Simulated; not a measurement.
Input (BHLYP/def2-TZVPD):

Input:
```yaml
crystal:
  periodic: [false, false, false]
  atoms:
    - {symbol: La, position_ang: [0.06882502, 0.04039515, -0.00560318]}
    - {symbol: F, position_ang: [-1.76353394, -1.03506275, 0.14357276]}
    - {symbol: F, position_ang: [-0.32941070, 1.96226026, -0.91639130]}
    - {symbol: F, position_ang: [1.65705281, -1.18303346, 0.80830535]}
basis:
  gaussian:
    orbitals: def2-TZVPD
hamiltonian:
  xc: {name: BHLYP}
total_charge: 1
magnetization: {spin_polarized: true, initial_magnetization: 1}
output: {forces: true}
```

Output:

```
Functional definition: BHLYP
integrals: 0.07 GiB planned
1111 factors; their error is unknown
mean field: 0.83 GiB planned
mean field evaluation 1: about -8989.2132 eV, gradient 6.7e1 eV
mean field evaluation 2: about -8946.2127 eV, gradient 1.3e2 eV
mean field evaluation 4: about -9002.4604 eV, gradient 9.6e0 eV
mean field evaluation 8: about -9002.7244 eV, gradient 3.0e-1 eV
mean field evaluation 16: about -9002.8039 eV, gradient 1.6e-2 eV
mean field evaluation 32: about -9002.3256 eV, gradient 6.2e0 eV
mean field -9002.80394602 eV, -330.8469426965 hartree, gradient 1.4e-5 eV, S^2 0.778067; 4 other end points of the search recorded, 0 dependent functions left out
the calculation of the forces begins
reference -9002.80413688 eV, -330.8469497106 hartree; 19, 18 occupied and 144, 145 virtual orbitals, 1111 factors
Total energy: -9002.80413688 eV, -330.8469497106 hartree
Atom 0 at     0.068825     0.040395    -0.005603 Å, force    -1.100297    -0.645792     0.089577 eV/Å
Atom 1 at    -1.763534    -1.035063     0.143573 Å, force     1.126514     0.661180    -0.091712 eV/Å
Atom 2 at    -0.329411     1.962260    -0.916391 Å, force    -0.125825     0.170776    -0.096796 eV/Å
Atom 3 at     1.657053    -1.183033     0.808305 Å, force     0.099607    -0.186164     0.098930 eV/Å
Dipole moment:     0.682233     0.400420    -0.055542 e Å
```

The spin state was set by rule; other spins were not relaxed.
